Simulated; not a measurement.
The mendelevium ion Md85+, 16 electrons, occupied as [Ne] 3s2 3p4.

Calculated with a radial shooting solver on a logarithmic mesh with Libxc functionals: scalar-relativistic Kohn-Sham, PBE, spin-polarised, spherical densities, point nucleus; open shells are filled with parallel spins first (spin-orbit coupling, left out, can overturn this in heavy ions).

Energy parts (Ry):
part                        energy
total                  -51360.6008
kinetic                 67532.6841
electron-nucleus      -122246.3702
Hartree                  3864.3305
exchange-correlation     -511.2452

Orbitals (lengths in bohr, moments of r in powers of bohr; <r^-3> diverges for s and p1/2):
orbital  occ.  eigenvalue (Ry)      <r^2>  <1/r>  <r^-3>
1s up       1        -11395.97  0.0001974  148.2       -
1s down     1        -11395.14  0.0001974  148.2       -
2s up       1        -2685.800   0.002867  35.21       -
2s down     1        -2685.225   0.002867  35.21       -
2p up       3        -2263.001   0.002704  27.51   73060
2p down     3        -2262.195   0.002704  27.51   73030
3s up       1        -1065.672    0.01672  13.64       -
3s down     1        -1063.326    0.01674  13.64       -
3p up       3        -945.2732    0.01803  11.50   21450
3p down     1        -942.9587    0.01805  11.50   21440
3d up       0        -873.7182    0.01443  10.54    2232
3d down     0        -871.7835    0.01443  10.55    2237
4s up       0        -559.8848    0.05895  7.028       -
4s down     0        -558.9924    0.05905  7.023       -
4p up       0        -511.7996    0.06461  6.188    8724
4p down     0        -510.9449    0.06473  6.184    8719

The highest occupied level is 3p down at -12829.6 eV. For comparison, the ionisation energy in NIST's Atomic Spectra Database is 12500 eV (theoretical). In exact Kohn-Sham theory the highest level is minus the ionisation energy, but local and semilocal functionals leave it too shallow, through self-interaction and a potential that decays too fast; potentials with the right tail come closer. Spin moment in Bohr magnetons: 2. The density falls to 0.001 e/bohr^3 at r = 0.41 bohr. Summed over all electrons, <r^2> = 0.1280 bohr^2, which gives a Langevin (diamagnetic) susceptibility term of -0.101 x 10^-6 cm^3/mol.

Run on one thread of a shared host, so times are rough (Arm Neoverse N1): 0.2 s of CPU time, 0.2 s wall, 13 iterations on 2476 mesh points.
